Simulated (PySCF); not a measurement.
Computed vibrations of Ra(NC)2

Ra(NC)2 (singlet). PySCF 2.14.0, RKS PBE0, Ra CRENBL with ECP78, N def2-SVP, C def2-SVP; non-relativistic Hamiltonian with scalar-relativistic core potentials where named; density fitting; no spin-orbit coupling. Central differences of gradients.

```xyz
5

Ra    0.0000    0.0000    0.0000
N     0.0000    0.0000    2.6360
C     0.0000    0.0000    3.8175
N     0.0000    0.0000   -2.6360
C     0.0000    0.0000   -3.8175
```

Run from Python with OMP_NUM_THREADS=2. Where DIIS fails, smearing, a level shift and second-order steps follow.
It took 14 s on 2 threads of Arm Neoverse V2, on a shared host.

**Question.** What are the harmonic wavenumbers and infrared intensities?

**Answer.** Modes are labelled in D∞h; negative numbers are unstable modes, those under 60 cm⁻¹ near the noise; a finer grid moves soft modes by up to 10 cm⁻¹.
```json
{"cm⁻¹": "-80", "km/mol": "–", "symmetry": "πu"}
{"cm⁻¹": "-80", "km/mol": "–", "symmetry": "πu"}
{"cm⁻¹": "-15", "km/mol": "–", "symmetry": "πg"}
{"cm⁻¹": "-15", "km/mol": "–", "symmetry": "πg"}
{"cm⁻¹": "-3", "km/mol": "–", "symmetry": "πu"}
{"cm⁻¹": "-3", "km/mol": "–", "symmetry": "πu"}
{"cm⁻¹": "286", "km/mol": "215.9", "symmetry": "σu+"}
{"cm⁻¹": "299", "km/mol": "0.0", "symmetry": "σg+"}
{"cm⁻¹": "2163", "km/mol": "533.0", "symmetry": "σu+"}
{"cm⁻¹": "2170", "km/mol": "0.0", "symmetry": "σg+"}
```

**Question.** Is this a minimum?

**Answer.** No: 2 unstable (and 4 more above −25 cm⁻¹, within the noise); the lowest moves the atoms so:
```
Ra   0.08  0.00  0.00
N   -0.70 -0.01  0.00
C    0.05  0.00  0.00
N   -0.70 -0.01  0.00
C    0.05  0.00  0.00
```
